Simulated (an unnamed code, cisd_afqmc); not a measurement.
Species: H₃BO, charge 0, singlet. H3BO (borinic acid, SMILES OB).
B3LYP-D3(BJ)/def2-TZVP minimum from the unnamed code:
```
B
O 1 1.3512
H 2 0.9632 1 114.11
H 1 1.1918 2 116.77 3 180.00
H 1 1.1973 4 122.56 2 -180.00
```

Atomisation energy term by term, kcal/mol (programs: unnamed code, cisd_afqmc). Radicals and triplets start from unrestricted determinants; spin-orbit coupling is neglected. Cores are frozen in correlated methods. Rows without X2C or -DK are non-relativistic. The Monte Carlo rows (phaseless AFQMC, CISD trial, step 0.005/hartree) carry one-sigma bars that omit the constraint's bias. Outlying blocks are dropped, and bars are widened where a walk drifts. Over all cases where full CI ran beside it in this data, AFQMC minus full CI had a median of +0.1 mEh and passed +0.4 mEh in a tenth of the cases. CBS(X,Y): correlation extrapolated as X^-3, Hartree-Fock from the larger set (Q,5: extrapolated as (X+1)exp(-9√X)). A bracket is a step between two methods taken in the basis named. '+ core + X2C': CCSD(T) terms for core correlation (cc-pwCVTZ) and scalar relativity (cc-pVTZ-DK). For partners of very few electrons the exact lower level stands in for a higher one.

```json
[
 {"term": "Hartree-Fock", "basis": "CBS(cc-pVQZ,cc-pV5Z)", "kcal/mol": "330.46"},
 {"term": "CCSD correlation", "basis": "CBS(cc-pVQZ,cc-pV5Z)", "kcal/mol": "98.10"},
 {"term": "(T)", "basis": "CBS(cc-pVQZ,cc-pV5Z)", "kcal/mol": "5.46"},
 {"term": "CCSDT(Q) - CCSD(T)", "basis": "cc-pVTZ", "kcal/mol": "0.06"},
 {"term": "CCSDTQ - CCSDT(Q)", "basis": "cc-pVDZ", "kcal/mol": "-0.05"},
 {"term": "core correlation", "basis": "cc-pwCVTZ", "kcal/mol": "1.59"},
 {"term": "scalar relativity", "basis": "X2C, cc-pVTZ-DK", "kcal/mol": "-0.35"},
 {"term": "minus zero-point energy", "basis": "B3LYP-D3(BJ)/def2-TZVP, harmonic", "kcal/mol": "-22.15"},
 {"term": "sum: D0", "basis": "", "kcal/mol": "413.1"}
]
```

The step beyond CCSD(T) by other levels: CCSDTQ in cc-pVDZ 0.31; AFQMC/CISD in cc-pVDZ 0.38 ± 0.20; CCSDT(Q) in cc-pVDZ 0.36 kcal/mol.
